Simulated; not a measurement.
Start from `OB[CH2][AlH2]` and change one atom or group to get `CCCBO`.

PBE0-D4/def2-TZVP geometries, multiplicity 1. Each molecule was computed in one conformer, which needn't be the lowest.

```json
{"property": "HOMO energy (PBE0/def2-TZVPP) / eV", "`OB[CH2][AlH2]`": "-7.89"}
{"property": "size of the dipole moment (B3LYP/def2-TZVPP) / D", "`OB[CH2][AlH2]`": "0.98"}
{"property": "LUMO energy (B3LYP/def2-TZVPP) / eV", "`OB[CH2][AlH2]`": "-1.65"}
{"property": "HOMO–LUMO gap (ωB97M-V/def2-TZVPP) / eV", "`OB[CH2][AlH2]`": "10.27"}
{"property": "size of the dipole moment (PBE/def2-TZVPP) / D", "`OB[CH2][AlH2]`": "0.95"}
{"property": "LUMO energy (ωB97M-V/def2-TZVPP) / eV", "`OB[CH2][AlH2]`": "0.18"}
```

Problem. Give the same properties after the change, and the shifts. (An estimate is asked.)

Solution. The program gave:
```
                                        property  `CCCBO`  shift
              HOMO energy (PBE0/def2-TZVPP) / eV    -8.28  -0.39
size of the dipole moment (B3LYP/def2-TZVPP) / D     1.94   0.96
             LUMO energy (B3LYP/def2-TZVPP) / eV     0.03   1.68
         HOMO–LUMO gap (ωB97M-V/def2-TZVPP) / eV    12.74   2.47
  size of the dipole moment (PBE/def2-TZVPP) / D     1.93   0.98
           LUMO energy (ωB97M-V/def2-TZVPP) / eV     2.14   1.96
```

With PBE0 the HOMO falls by 0.39 eV and the LUMO rises by 1.71 eV, so the gap widens by about 2.10 eV. PBE moves the HOMO by -0.21 eV and ωB97M-V by -0.51 eV. Dipoles are sizes alone; their direction can turn.

B3LYP here is the variant with VWN-RPA as its local correlation; programs differ in this.

Positive LUMOs are unbound, so they and the gaps depend on the basis.

Wall times of runs on species here (10 to 14 atoms): PBE0-D4/def2-TZVPP single point (2 runs), 3.1 to 3.6 s each on 2 to 4 threads; B97M-V/def2-TZVPP single point, 13 s on 2 threads; wB97M-V/def2-TZVPP single point (2 runs), 12 to 15 s each on 2 to 4 threads; PBE0-D4/def2-TZVP relaxation (2 runs), 24 to 91 s each on 2 to 4 threads; PBE0-D4/def2-TZVP vibrational analysis, 2.6 min on 2 threads. The processor was Arm Neoverse V1. The hosts were shared, so the times are rough. The program was a development build.
